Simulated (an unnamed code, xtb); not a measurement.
**Ranking isomers of C4H5FN2Si**

7 gas-phase structures of C4H5FN2Si, from a drawn sample of its isomers (lower ones may exist). Each was relaxed with GFN2-xTB:

A. `Fc1cncnc1[SiH3]`, a singlet
B. `Fc1ccnc([SiH3])n1`, a singlet
C. `Fc1ncc([SiH3])cn1`, a singlet
D. `Fc1cnc([SiH3])nc1`, a singlet
E. `Fc1cc([SiH3])ncn1`, a singlet
F. `Fc1nccc([SiH3])n1`, a singlet
G. `Fc1ncncc1[SiH3]`, a singlet

Task: Which do you expect lowest at r2SCAN-D4/def2-SVP, and how would the others follow?

Result: Calculated order at r2SCAN-D4/def2-SVP: G (0.0), C (1.2), F (9.8), E (16.5), B (21.4), A (51.7), D (60.5) kJ/mol. Less than 1 kcal/mol parts G and C, so the order within that pair means little.

Energies above the lowest of each column, in kJ/mol; the last columns are at PBE0-D3(BJ)/def2-SVP geometries and were run for some of them only (a dash: not run or not comparable):

```json
{"structure": "G", "GFN2-xTB": "0.0", "HF/STO-3G": "0.0", "r2SCAN-D4/def2-SVP": "0.0", "PBE0-D3(BJ)/def2-SVP": "0.0", "CCSD(T)/def2-SVP + ΔMP2/def2-TZVPP": "0.0"}
{"structure": "C", "GFN2-xTB": "1.5", "HF/STO-3G": "0.2", "r2SCAN-D4/def2-SVP": "1.2", "PBE0-D3(BJ)/def2-SVP": "0.7", "CCSD(T)/def2-SVP + ΔMP2/def2-TZVPP": "2.1"}
{"structure": "F", "GFN2-xTB": "4.8", "HF/STO-3G": "3.1", "r2SCAN-D4/def2-SVP": "9.8", "PBE0-D3(BJ)/def2-SVP": "9.6", "CCSD(T)/def2-SVP + ΔMP2/def2-TZVPP": "11.4"}
{"structure": "E", "GFN2-xTB": "11.7", "HF/STO-3G": "8.3", "r2SCAN-D4/def2-SVP": "16.5", "PBE0-D3(BJ)/def2-SVP": "16.1", "CCSD(T)/def2-SVP + ΔMP2/def2-TZVPP": "14.9"}
{"structure": "B", "GFN2-xTB": "12.1", "HF/STO-3G": "6.9", "r2SCAN-D4/def2-SVP": "21.4", "PBE0-D3(BJ)/def2-SVP": "21.3", "CCSD(T)/def2-SVP + ΔMP2/def2-TZVPP": "20.1"}
{"structure": "A", "GFN2-xTB": "23.5", "HF/STO-3G": "25.7", "r2SCAN-D4/def2-SVP": "51.7", "PBE0-D3(BJ)/def2-SVP": "50.6", "CCSD(T)/def2-SVP + ΔMP2/def2-TZVPP": "48.6"}
{"structure": "D", "GFN2-xTB": "32.0", "HF/STO-3G": "28.8", "r2SCAN-D4/def2-SVP": "60.5", "PBE0-D3(BJ)/def2-SVP": "–", "CCSD(T)/def2-SVP + ΔMP2/def2-TZVPP": "–"}
```

Every level run on G puts it lowest or level with the lowest. C keeps a small imaginary mode. F keeps a small imaginary mode. Frequencies (GFN2-xTB) were run for A, B, C, E, F, G alone. ΔMP2 is the change of the MP2 energy from the smaller to the larger basis.

Over these structures GFN2-xTB departs from r2SCAN-D4/def2-SVP by 10.0 kJ/mol on average once a common shift is removed. The r2SCAN-D4/def2-SVP energy: about 2.1 s on a shared host (unnamed code).

Hardware used for the timed runs behind this: 2 threads of Intel Xeon Platinum 8488C (Sapphire Rapids). The machines were shared with other jobs. The unnamed code was a development build.
